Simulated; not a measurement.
Reactions of CH$_{5}$BF$_{2}$Si, SMILES `CB(F)[SiH2]F`.

Computed with an electronic-structure code on PBE0-D4/def2-TZVP structures; ΔE is electronic, products minus reactants. CCSD(T)/CBS is the MP2 limit (def2-TZVPP, def2-QZVPP) plus CCSD(T) − MP2 in def2-TZVPP, frozen cores. This one scheme is used for every species, atoms too. Functionals use def2-TZVPP. No spin–orbit coupling; open shells (•) take unrestricted orbitals. Spin–orbit coupling would lower the free atoms: a little for B, C, F, Si. Bonds to Ge are less sure, by a few kJ/mol each and by 10 to 20 or more in all where they break to atoms, as the def2 sets lack core-valence functions. Scalar relativity is left out up to krypton. One conformer a species, not always the lowest.

```csv
reaction,PBE0-D4 (kcal/mol)
`CB(F)[SiH2]F` + `BNC` → `BN(C)B(C)F` + `F[SiH3]`,-26.3
`CB(F)[SiH2]F` → `CBF` + `F[SiH]`,44.6
`CB(F)[SiH2]F` + `C[SiH2]S[SiH3]` → `C[SiH2]S[SiH2]F` + `CB(F)[SiH3]`,-4.3
`CB(F)[SiH2]F` + `O[SiH2][AlH2]` → `C[B](F)[AlH2]` + `O[SiH2][SiH2]F`,5.2
`CB(F)[SiH2]F` + `[SiH3]S` → `F[SiH2]S[SiH3]` + `CBF`,-23.6
`CB(F)[SiH2]F` + `[CH3][GeH2][Cl]` → `CB(C)[SiH2]F` + `[F][GeH2][Cl]`,16.6
`CB(F)[SiH2]F` → B• + C• + 2 F• + 5 H• + Si•,910.6
`CB(F)[SiH2]F` + `C#C` → `C#C[SiH2]B(C)F` + H–F,18.4
`CB(F)[SiH2]F` + CH₃OH → `COB(C)F` + `F[SiH3]`,-39.7
`CB(F)[SiH2]F` + BH₃ → `BB(C)[SiH2]F` + H–F,28.3
```

Task: Give the CCSD(T)/CBS values in the same order. (Best estimate.)

Result: The calculation gave: -29.2, 40.9, -4.1, 4.9, -24.9, 17.4, 912.5, 20.0, -41.9, 31.0 kcal/mol.

Largest T1 diagnostic: 0.015, for `F[SiH]`.

Wall times of runs on species here (2 to 14 atoms): PBE0-D4/def2-TZVPP single point (24 runs), 0.15 to 7.5 s each; PBE0-D4/def2-TZVP relaxation (24 runs), 0.76 s to 2.2 min each; MP2/def2-QZVPP single point (15 runs), 4.6 to 57 s each; PBE0-D4/def2-TZVP vibrational analysis (20 runs), 1.2 s to 8.5 min each. They ran on 2 to 4 threads of various AMD EPYC, Arm Neoverse and Intel Xeon processors (where recorded). Some hosts were shared, so the times are rough. The program was a development build.
